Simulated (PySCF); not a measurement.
**Structure from NMR data**

The spectra below were simulated for a compound C₆H₉FOSi.

1H NMR (400 MHz, computed): δ 5.94 (br s, 1H), 5.89 (m, 1H), 5.68 (br s, 1H), 4.79 (s, 3H), 1.65 (s, 3H).

13C{1H} NMR (computed): δ 169.7 (C), 150.6 (C), 122.4 (CH2), 97.5 (CH), 74.3 (C), 25.5 (CH3).

- σ from GIAO-PBE0/pcSseg-1
- structure optimised with GFN2-xTB
- code: PySCF 2.14.0 with density-fitted response routines
- equivalent nuclei averaged, a single conformation, relativity neglected, no solvent model

δ = σ(ref) − σ, references computed at the same level: TMS for 1H (σ = 31.72 ppm), 13C (σ = 186.93 ppm).

Which of these isomers gave the spectra?
A. CC#CC[SiH2]O/C=C\F
B. C=C(C)[C@]1(O[SiH3])C=C1F
C. C[SiH](C)c1occc1F

## Answers

B. 

1. The formula gives 3 degrees of unsaturation (1 ring in the answer).
2. 6 carbon signals for 6 carbons: no two carbons are equivalent.
3. Carbon types of the structure: 3 × C, 1 × CH, 1 × CH2, 1 × CH3, leaving 3 H on heteroatoms.
4. δC 169.7, 150.6: fully substituted alkene carbon.
5. δC 122.4: terminal =CH2 carbon; as expected for a trigonal carbon in a double bond.
6. δC 97.5: alkene CH.
7. δC 74.3: three-membered-ring carbon; deshielded by the electronegative neighbour.
8. δH 5.94, 5.68: hydrogen on a terminal =CH2 carbon; attached to an sp2 carbon and in the plane of the double bond.

The others: CC#CC[SiH2]O/C=C\F has carbons computed at 143.9, 134.2, 80.8, 78.2, 6.1, 4.9, with a different DEPT pattern; C[SiH](C)c1occc1F would give 5 carbon signals, not 6.

Splittings by 19F in the carbon and heteronuclear signals aren't shown, as no couplings were computed. Shifts are as computed. Against solution values, carbons near 30 ppm lie about +3 ppm off and those near 130 ppm about +5 ppm. Of 1309 compounds with measured shifts, 239 miss one by over three times the rms of a fit or turn the order of signals round; such compounds aren't used in these exercises. No couplings were computed; multiplicities are counted from neighbouring protons, with m where these are inequivalent, close in shift, in a saturated or five-membered ring or joined by F or P, and br s for small geminal =CH2 splittings.

Timing: 3 timed runs behind this (PBE0/pcSseg-1 NMR shielding; inputs of 18 atoms) needed 57 to 99 s of wall time each, on one thread of Arm Neoverse N1 or Intel Xeon at 2.5 GHz. The hosts were shared with other jobs.
